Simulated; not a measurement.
Kinetic energies: the exact non-interacting value of the Kohn-Sham orbitals and orbital-free approximations, as 100 (|E| - |E exact|)/|E exact|, negative where the magnitude is too small. Species: Tl3+ [Xe] 4f14 5d10; Ge4+ [Ar] 3d10; Sb4+ [Kr] 4d10 5s1; Al2+ [Ne] 3s1. Method: non-relativistic Kohn-Sham, PBE, spin-polarised, spherical densities, point nucleus; computed with a radial shooting solver on a logarithmic mesh with Libxc functionals. Every spin shell is full or empty, so the densities are truly spherical. Functionals are evaluated on that one density, not self-consistently.

functional          Tl3+     Ge4+     Sb4+     Al2+
exact (hartree)  18959.3  2071.59  6309.72  240.969
Thomas-Fermi       -4.60    -6.18    -5.26    -7.71
TF + vW           +30.66   +42.20   +36.06   +57.31
TF + vW/5          +2.45    +3.50    +3.00    +5.29
LC94               +0.02    -0.05    +0.07    +0.15
APBEK              +0.05    +0.03    +0.13    +0.28
revAPBEK           +0.18    +0.27    +0.30    +0.69
Perdew 92          -0.67    -0.79    -0.66    -0.47
Thakkar            -0.78    -0.52    -0.57    +0.01
Pearson            -0.83    -1.22    -0.91    -1.83
LKT               +15.84   +22.89   +19.07   +33.43
PG1               +12.35   +18.14   +14.99   +27.30
DePristo-Kress     -0.20    -0.15    -0.09    +0.04
Ernzerhof          -0.47    -0.42    -0.39    +0.29

Run times: 4 timed runs behind this needed 0.17 to 0.4 s of wall time each, on one thread of Arm Neoverse N1. The hosts were shared, so the times are rough.
